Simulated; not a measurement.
Program: an electronic-structure code.

The input (input.yaml):

```yaml
accuracy: low
crystal:
  lattice:
    - [5.048742, 0.0, 0.0]
    - [0.0, 5.048742, 0.0]
    - [0.0, 0.0, 16.379219]
  atoms:
    - { symbol: H, position: [0.4277868, 0.0, 0.061053] }
    - { symbol: H, position: [0.0722132, 0.0, 0.061053] }
    - { symbol: H, position: [0.9277868, 0.0, 0.061053] }
    - { symbol: H, position: [0.5722132, 0.0, 0.061053] }
    - { symbol: H, position: [0.4277868, 0.5, 0.061053] }
    - { symbol: H, position: [0.0722132, 0.5, 0.061053] }
    - { symbol: H, position: [0.9277868, 0.5, 0.061053] }
    - { symbol: H, position: [0.5722132, 0.5, 0.061053] }
    - { symbol: C, position: [0.25, 0.0, 0.0998033] }
    - { symbol: C, position: [0.75, 0.0, 0.0998033] }
    - { symbol: C, position: [0.25, 0.5, 0.0998033] }
    - { symbol: C, position: [0.75, 0.5, 0.0998033] }
    - { symbol: C, position: [0.25, 0.25, 0.1542931] }
    - { symbol: C, position: [0.75, 0.25, 0.1542931] }
    - { symbol: C, position: [0.25, 0.75, 0.1542931] }
    - { symbol: C, position: [0.75, 0.75, 0.1542931] }
    - { symbol: C, position: [0.01132787, 0.24457296, 0.20317782] }
    - { symbol: C, position: [0.51274998, 0.25071764, 0.20550194] }
    - { symbol: C, position: [0.00913224, 0.74006429, 0.21164147] }
    - { symbol: C, position: [0.50188129, 0.74231332, 0.2186585] }
    - { symbol: C, position: [0.01541088, 0.00807688, 0.25753813] }
    - { symbol: C, position: [0.51563489, 0.02123934, 0.26397152] }
    - { symbol: C, position: [0.003548, 0.47990423, 0.25925047] }
    - { symbol: C, position: [0.50881385, 0.48412219, 0.26449336] }
    - { symbol: C, position: [0.2655696, 0.09435217, 0.31043356] }
    - { symbol: C, position: [0.78069263, 0.10013009, 0.31238113] }
    - { symbol: C, position: [0.2547887, 0.40211403, 0.30950358] }
    - { symbol: C, position: [0.75449325, 0.40380904, 0.31186477] }
    - { symbol: F, position: [0.79208552, 0.01480075, 0.39150793] }
    - { symbol: F, position: [0.26568658, 0.50525115, 0.38754697] }
    - { symbol: F, position: [0.79601527, 0.50636307, 0.38502298] }
    - { symbol: F, position: [0.25674729, 0.99333201, 0.38892277] }
basis:
  ecutwfc: 420.0
kpoints:
  mp_grid: { grid: [2, 2, 1] }
hamiltonian:
  xc: lda
  pseudopotentials: { kind: paw, paw: { folder: soft_1 } }
scf:
  occupations: { method: fermi_dirac, width: 0.05 }
  lower_state_search: "off"
  max_iter: 86
md:
  timestep: 0.5
  n_steps: 25
  ensemble: nvt_langevin
  temperature: 1350.0
  initial_velocities: maxwell_boltzmann
  seed: 325346
  friction: 0.005
  constraints: [{ sites: [0, 1, 2, 3, 4, 5, 6, 7, 8, 9, 10, 11, 12, 13, 14, 15] }]
  masses: [{ species: H, mass: 0.0 }]
```

Launched with:

```bash
$ dft run input.yaml --threads 1 --pin off --max-ram 3072MiB --backend cpu --events-out ev --progress --plain --runs-dir out
```

Q: What happens when this is run?

A: The input was rejected before any iteration.

```
Error: invalid value for `md.masses[].mass`: must be finite and > 0; got 0 u
```

Cost: the LDA dynamics run behind this (32 atoms in its input) lasted 0.03 s of wall time on one thread of Arm Neoverse V1. The host was shared, so the time is rough. The program was a development build.
